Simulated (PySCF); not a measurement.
Work out the structure from these simulated measurements.

Formula: C2H7ClSi2.

| Quantity | Value |
| --- | --- |
| Rotational structure | rotational constants A, B, C: 3.880, 1.775, 1.304 GHz [PBE0-D3(BJ)/def2-SVP] |
| 13C NMR | chemical shifts (computed TMS as zero) by class: 30.2 (1 C), -10.5 (1 C) ppm [GIAO B97-2/pcSseg-2] |
| UV, first state | lowest singlet excitation: 6.07 eV (204 nm, f = 0.003) [TDDFT CAM-B3LYP/def2-SVPD] |
| UV, strongest line | among the 10 lowest singlet transitions: S6 at 7.19 eV (172 nm, f = 0.073) [TDDFT CAM-B3LYP/def2-SVPD] |
| 1H NMR | chemical shifts (computed TMS as zero) by class: 5.04 (2 H), 4.64 (2 H), 3.13 (1 H), 0.40 (1 H), 0.32 (1 H) ppm [GIAO B97-2/pcSseg-2] |
| Valence photoelectron | vertical ionisation energy: 9.58 eV [ΔSCF CAM-B3LYP/def2-SVPD] |
| XPS | Si2p3/2 106.8 (×2), Cl2p3/2 205.7, C1s 290.0, C1s 291.0, Si1s 1846.6 (×2), Cl1s 2828.3 eV [ΔSCF SCAN, pcX-2 on the ionised atom, pcseg-1 elsewhere, spin-free X2C, 2p3/2 from a spin–orbit splitting computed afterwards within the 2p shell] |
| NMR, other nuclei | isotropic shieldings of nuclei other than C and H, by class: 370 (2 Si), 865 (1 Cl) ppm [GIAO B97-2/pcSseg-2] |
| Dipole | 2.51 D [CAM-B3LYP/def2-SVPD] |
| Triplet | lowest triplet excitation (Tamm–Dancoff): 5.51 eV [TDA CAM-B3LYP/def2-SVPD] |

Electronic properties: PySCF, gas phase, density fitting. Levels stand in brackets. Geometry: PBE0-D3(BJ)/def2-SVP, one conformer, isolated molecule. NMR values are class means; diastereotopic atoms form classes of their own.

Task: Give a SMILES that accounts for the data.

Result: Numbering: `[Cl:1][CH:2]1[SiH2:3][CH2:4][SiH2:5]1`. Its formula, C2H7ClSi2, gives 1 degree of unsaturation: 1 ring and 0 π bonds in the structure found. 2 carbons fall into 2 classes; from least to most shielded: sp3 C–Cl carbon [C2] (30.2 ppm), ring sp3 carbon bound to silicon [C4] (-10.5 ppm). Hydrogen classes from least to most shielded: 2 H on 2 SiH2 silicons, Si3/Si5 (5.04 ppm), 2 H on 2 SiH2 silicons, Si3/Si5 (4.64 ppm), 1 H on an sp3 C–Cl carbon, C2 (3.13 ppm), 1 H on an sp3 carbon bound to silicon, C4 (0.40 ppm), 1 H on an sp3 carbon bound to silicon, C4 (0.32 ppm). The other shieldings belong to: 370 ppm, SiH2 silicon [Si3/Si5]; 865 ppm, alkyl chlorine [Cl1]. The core levels belong to: Si2p3/2 106.8 eV, SiH2 silicon [Si3/Si5]; Cl2p3/2 205.7 eV, alkyl chlorine [Cl1]; C1s 290.0 eV, sp3 carbon bound to silicon [C4]; C1s 291.0 eV, sp3 C–Cl carbon [C2]; Si1s 1846.6 eV, SiH2 silicon [Si3/Si5]; Cl1s 2828.3 eV, alkyl chlorine [Cl1]. The first electron is taken from the HOMO, whose largest Löwdin shares are 0.43 on the alkyl chlorine, 0.28 on the sp3 C–Cl carbon and 0.10 on each of 2 atoms of one kind (SiH2 silicon). The optimised geometry has point group Cs and is an asymmetric top. Structure: `ClC1[SiH2]C[SiH2]1`. Computed isomers that give other values at the same levels: `C=C[SiH2][SiH2]Cl` (13C chemical shifts (computed TMS as zero) by class: 147.0 (1 C), 136.0 (1 C) ppm); `Cl[SiH]1C[SiH2]C1` (13C chemical shifts (computed TMS as zero) by class: 4.2 (2 C) ppm); `[SiH3]/C=C/[SiH2]Cl` (13C chemical shifts (computed TMS as zero) by class: 158.4 (1 C), 154.1 (1 C) ppm). The assignments are read from this structure; whether some other isomer fits the data as well wasn't checked.

Run times: 7 timed runs behind this (inputs of 12 atoms) took 33 s to 1.9 min of wall time each (median 41 s), on one thread of various Arm Neoverse processors. Of these: B97-2/pcSseg-2 NMR shielding (4 runs), 36 to 77 s each; PBE0-D3(BJ)/def2-SVP geometry optimisation, 89 s; TDDFT CAM-B3LYP/def2-SVPD, 1.9 min. The times give a sense of scale, and aren't a controlled comparison. The hosts were shared with other jobs.
